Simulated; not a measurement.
Wavefunction ladder for C2H5BO, SMILES `OC1BC1`

```tsv
atom	x (Å)	y (Å)	z (Å)
O1	1.1291	-0.8694	-0.9554
C2	0.3987	-0.4633	0.1632
B3	-1.1261	-0.4538	0.1550
C4	-0.3691	0.8701	0.2073
H5	1.9337	-0.3435	-0.9927
H6	0.8727	-0.6709	1.1263
H7	-2.1516	-1.0104	-0.0453
H8	-0.4824	1.4292	-0.7241
H9	-0.2049	1.5119	1.0656
```

The species carries charge 0 and has multiplicity 1. The structure was optimised at the PBE0-D4/def2-TZVP level. It is one conformer, not always the lowest. Frozen core, restricted reference. CBS rows extrapolate triple and quadruple zeta; past MP2 they add the triple-zeta difference.

```tsv
basis	HF (Eh)	MP2 corr.
def2-SVP	-177.97618	-0.53591
def2-TZVPP	-178.18238	-0.66734
def2-QZVPP	-178.19073	-0.71456
```

Estimate the CCSD correlation energy and the (T) correction in each basis where they were run (hartree).


```csv
basis,CCSD corr.,(T)
def2-SVP,-0.57450,-0.01654
def2-TZVPP,-0.69715,-0.02771
CBS(def2),-0.77934,as TZ
```

Wall-clock times of runs on this molecule (9 atoms): PBE0-D4/def2-SVP single point, 0.9 s; PBE0-D4/def2-TZVP vibrational analysis, 1.7 min. They ran on 2 threads of Arm Neoverse V1. The hosts were shared, so the times are rough. The program was a development build.
